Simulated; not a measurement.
The gradient vanishes at this geometry of CH6OSi (drawn as CO[SiH3]) (point group Cs).

```xyz
9

C      1.3660     0.1094     0.2391
O      0.2647     0.4034    -0.6144
Si    -1.3024    -0.0540    -0.3146
H      1.5008    -0.9774     0.3733
H      2.2723     0.5173    -0.2298
H      1.2474     0.5737     1.2330
H     -1.7922    -0.9181    -1.4323
H     -2.1691     1.1614    -0.2291
H     -1.3873    -0.8157     0.9748
```
Charge 0, spin multiplicity 1.

Task: A frequency calculation with PBE/def2-TZVP, restricted follows. What does it show?

Result: First-order saddle, 135i cm⁻¹. Modes (cm⁻¹): 135i, 40, 222, 683, 695, 737, 909, 925, 949, 1106, 1137, 1163, 1435, 1446, 1448, 2142, 2163, 2166, 2931, 2988, 3033. The lowest imaginary mode moves mainly H7, H8, H9, H4, H6. Stepping along it and relaxing lowers the energy by 1.31 kcal/mol: the bonds are kept (that point against this one: another conformation, C–O–Si–H torsions 60/180° against 0/120°), and the point group is then Cs (minimum).
